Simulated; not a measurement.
Reactions of CH7FGeO2Si (`CO[SiH](F)[O][GeH3]`).

Calculated with an electronic-structure code (gas phase, PBE0-D4/def2-TZVP geometries, no zero-point term in ΔE). CBS: MP2 limit from def2 TZ/QZ plus the TZ coupled-cluster correction, frozen cores. This one scheme is used for every species. Functionals use def2-TZVPP. For Br, Ga, Ge, Se outer-core shells are correlated without core-valence functions, which leaves a few kJ/mol of doubt a bond. Scalar relativity is left out up to krypton. One conformer a species, not always the lowest.

```json
{"reaction": "`CO[SiH](F)[O][GeH3]` + `C=C=C[SiH3]` → `C=C=C[SiH2]C` + `O[SiH](F)[O][GeH3]`", "CCSD(T)/CBS(def2) (kcal/mol)": "-24.6"}
{"reaction": "`CO[SiH](F)[O][GeH3]` + `Cl[SiH2][SeH]` → `CO[SiH](F)[SeH]` + `Cl[SiH2][O][GeH3]`", "CCSD(T)/CBS(def2) (kcal/mol)": "3.3"}
{"reaction": "`CO[SiH](F)[O][GeH3]` + `[NH2][Ge][Cl]` → `F[SiH](Cl)[O][GeH3]` + `C[O][Ge][NH2]`", "CCSD(T)/CBS(def2) (kcal/mol)": "12.9"}
{"reaction": "`CO[SiH](F)[O][GeH3]` + `NC[SiH3]` → `CO[SiH](F)[SiH3]` + `NC[O][GeH3]`", "CCSD(T)/CBS(def2) (kcal/mol)": "?"}
{"reaction": "`CO[SiH](F)[O][GeH3]` + `[CH3][Ga]([NH2])[OH]` → `C[O][Ga]([CH3])[NH2]` + `O[SiH](F)[O][GeH3]`", "CCSD(T)/CBS(def2) (kcal/mol)": "1.0"}
{"reaction": "`CO[SiH](F)[O][GeH3]` + `C[S][ZnH]` → `CO[SiH](F)SC` + `[ZnH][O][GeH3]`", "CCSD(T)/CBS(def2) (kcal/mol)": "22.9"}
{"reaction": "`CO[SiH](F)[O][GeH3]` + `N=C=O` → `O=C=[N][GeH3]` + `CO[SiH](O)F`", "CCSD(T)/CBS(def2) (kcal/mol)": "?"}
{"reaction": "`CO[SiH](F)[O][GeH3]` + `C=C([SiH3])Br` → `C=[C]([GeH3])Br` + `CO[SiH](F)O[SiH3]`", "CCSD(T)/CBS(def2) (kcal/mol)": "-12.6"}
{"reaction": "`CO[SiH](F)[O][GeH3]` + `C[SiH2]C[SiH2]Cl` → `C[SiH2][CH2][GeH3]` + `CO[SiH](F)O[SiH2]Cl`", "CCSD(T)/CBS(def2) (kcal/mol)": "?"}
{"reaction": "`CO[SiH](F)[O][GeH3]` + `COB(O)O` → `CO[SiH](F)OC` + `OB(O)[O][GeH3]`", "CCSD(T)/CBS(def2) (kcal/mol)": "3.2"}
```

(1) Fill in the missing values. (An estimate is asked.)

Largest T1 diagnostic: 0.018, for `N=C=O`.

Answers

(1) The program gave: `CO[SiH](F)[O][GeH3]` + `NC[SiH3]` → `CO[SiH](F)[SiH3]` + `NC[O][GeH3]`: +45.5 kcal/mol; `CO[SiH](F)[O][GeH3]` + `N=C=O` → `O=C=[N][GeH3]` + `CO[SiH](O)F`: -0.4 kcal/mol; `CO[SiH](F)[O][GeH3]` + `C[SiH2]C[SiH2]Cl` → `C[SiH2][CH2][GeH3]` + `CO[SiH](F)O[SiH2]Cl`: -14.4 kcal/mol.

Wall-clock times of runs on species here (4 to 14 atoms): PBE0-D4/def2-TZVPP single point (30 runs), 1 to 8 s each on 2 to 4 threads, plus one NVIDIA H100 GPU for 8 of the runs; PBE0-D4/def2-TZVP relaxation (30 runs), 8 s to 5.7 min each on 2 to 4 threads, plus one NVIDIA H100 GPU for 8 of the runs; CCSD(T)/def2-TZVPP single point (28 runs), 3.2 s to 3.9 min each on 2 to 4 threads, plus one NVIDIA H100 GPU for 10 of the runs; PBE0-D4/def2-TZVP vibrational analysis (20 runs), 16 s to 7.6 min each on 2 to 4 threads, plus one NVIDIA H100 GPU for 2 of the runs. They ran on various AMD EPYC, Arm Neoverse and Intel Xeon processors (where recorded). Some hosts and some GPUs were shared, and the program was a development build.
